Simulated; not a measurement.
Values are calculated unless marked as measured or tabulated.
Sg3+, configuration [Xe] 4f14 5d10 5f14 6s1.5 6p6 6d3 7s0.5 (fractional occupations, a model configuration).

Level of theory: Dirac Kohn-Sham, PW91, spin-unpolarised, spherical densities, point nucleus; open shells fill j = l - 1/2 first (a radial shooting solver on a logarithmic mesh with Libxc functionals).

Energy parts (eV):
total: -1110978.24
kinetic: 1519779.99
electron-nucleus: -3013505.90
Hartree: 399952.11
exchange-correlation: -17204.44

Orbitals (lengths in bohr, moments of r in powers of bohr):
[
 {"orbital": "1s1/2", "occ.": "2", "eigenvalue (eV)": "-165982.5", "<r^2>": "0.0001687"},
 {"orbital": "2s1/2", "occ.": "2", "eigenvalue (eV)": "-32869.09", "<r^2>": "0.002426"},
 {"orbital": "2p1/2", "occ.": "2", "eigenvalue (eV)": "-31796.26", "<r^2>": "0.001610"},
 {"orbital": "2p3/2", "occ.": "4", "eigenvalue (eV)": "-23798.05", "<r^2>": "0.002764"},
 {"orbital": "3s1/2", "occ.": "2", "eigenvalue (eV)": "-8679.567", "<r^2>": "0.01591"},
 {"orbital": "3p1/2", "occ.": "2", "eigenvalue (eV)": "-8200.280", "<r^2>": "0.01408"},
 {"orbital": "3p3/2", "occ.": "4", "eigenvalue (eV)": "-6290.003", "<r^2>": "0.02008"},
 {"orbital": "3d3/2", "occ.": "4", "eigenvalue (eV)": "-5591.821", "<r^2>": "0.01479"},
 {"orbital": "3d5/2", "occ.": "6", "eigenvalue (eV)": "-5245.040", "<r^2>": "0.01634"},
 {"orbital": "4s1/2", "occ.": "2", "eigenvalue (eV)": "-2415.921", "<r^2>": "0.07199"},
 {"orbital": "4p1/2", "occ.": "2", "eigenvalue (eV)": "-2193.097", "<r^2>": "0.07065"},
 {"orbital": "4p3/2", "occ.": "4", "eigenvalue (eV)": "-1661.125", "<r^2>": "0.09545"},
 {"orbital": "4d3/2", "occ.": "4", "eigenvalue (eV)": "-1327.469", "<r^2>": "0.09165"},
 {"orbital": "4d5/2", "occ.": "6", "eigenvalue (eV)": "-1237.194", "<r^2>": "0.09891"},
 {"orbital": "4f5/2", "occ.": "6", "eigenvalue (eV)": "-797.8974", "<r^2>": "0.08679"},
 {"orbital": "4f7/2", "occ.": "8", "eigenvalue (eV)": "-771.9955", "<r^2>": "0.09004"},
 {"orbital": "5s1/2", "occ.": "2", "eigenvalue (eV)": "-609.0228", "<r^2>": "0.2859"},
 {"orbital": "5p1/2", "occ.": "2", "eigenvalue (eV)": "-514.3907", "<r^2>": "0.3014"},
 {"orbital": "5p3/2", "occ.": "4", "eigenvalue (eV)": "-369.3155", "<r^2>": "0.4066"},
 {"orbital": "5d3/2", "occ.": "4", "eigenvalue (eV)": "-235.3223", "<r^2>": "0.4746"},
 {"orbital": "5d5/2", "occ.": "6", "eigenvalue (eV)": "-214.3229", "<r^2>": "0.5149"},
 {"orbital": "5f5/2", "occ.": "6", "eigenvalue (eV)": "-61.7558", "<r^2>": "0.8476"},
 {"orbital": "5f7/2", "occ.": "8", "eigenvalue (eV)": "-58.0189", "<r^2>": "0.8953"},
 {"orbital": "6s1/2", "occ.": "1.5", "eigenvalue (eV)": "-120.7213", "<r^2>": "1.292"},
 {"orbital": "6p1/2", "occ.": "2", "eigenvalue (eV)": "-90.1181", "<r^2>": "1.541"},
 {"orbital": "6p3/2", "occ.": "4", "eigenvalue (eV)": "-64.2350", "<r^2>": "2.247"},
 {"orbital": "6d3/2", "occ.": "3", "eigenvalue (eV)": "-31.4202", "<r^2>": "4.073"},
 {"orbital": "6d5/2", "occ.": "0", "eigenvalue (eV)": "-29.4340", "<r^2>": "4.521"},
 {"orbital": "7s1/2", "occ.": "0.5", "eigenvalue (eV)": "-30.6026", "<r^2>": "7.112"}
]

The highest occupied level is 7s1/2 at -30.603 eV. Summed over all electrons, <r^2> = 53.01 bohr^2, which gives a Langevin (diamagnetic) susceptibility term of -42 x 10^-6 cm^3/mol. The density falls to 0.001 e/bohr^3 at r = 3.73 bohr.

Run time: the calculation behind this needed 0.23 s of wall time on one thread of Arm Neoverse V2. The host was shared with other jobs, which can slow a run.
